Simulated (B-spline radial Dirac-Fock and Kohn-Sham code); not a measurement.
The Kβ1 (K-M3) line from Lu to Po

The computed values come from a radial atomic solver: ΔSCF Dirac-Fock with Breit, self-energy and vacuum polarisation, finite nucleus, configuration average. Free neutral atoms. Electron correlation is not included.

The screening constant σ is defined by E = 0.8889·Ry·(Z − σ)², the hydrogen-like form of Moseley's law.

| Z | element | computed (eV) | tabulated (eV) | √E | σ |
| --- | --- | --- | --- | --- | --- |
| 71 | Lu | 61281.4 | 61290.2 | 247.55 | -0.18 |
| 72 | Hf | 63227.5 | 63243.2 | 251.45 | -0.31 |
| 73 | Ta | 65212.2 | 65222.4 | 255.37 | -0.43 |
| 74 | W | 67236.1 | 67244.0 | 259.30 | -0.56 |
| 75 | Re | 69300.1 | 69309.1 | 263.25 | -0.70 |
| 76 | Os | 71404.4 | 71413.6 | 267.22 | -0.84 |
| 77 | Ir | 73550.7 | 73560.3 | 271.20 | -0.98 |
| 78 | Pt | 75738.8 | 75749.5 | 275.21 | -1.14 |
| 79 | Au | 77969.9 | 77981.9 | 279.23 | -1.29 |
| 80 | Hg | 80244.4 | 80255.2 | 283.27 | -1.46 |
| 81 | Tl | 82563.6 | 82573.8 | 287.34 | -1.62 |
| 82 | Pb | ? | ? | ? | ? |
| 83 | Bi | 87338.6 | 87349.0 | 295.53 | -1.98 |
| 84 | Po | 89796.0 | 89807.0 | 299.66 | -2.17 |

Task: Estimate the missing row, Pb.

Result: Computed 84927.9 eV, tabulated 84938.1 eV, √E = 291.42, σ = -1.80.

Tabulated energies: xraylib 4.2 line table, elements in their standard states.
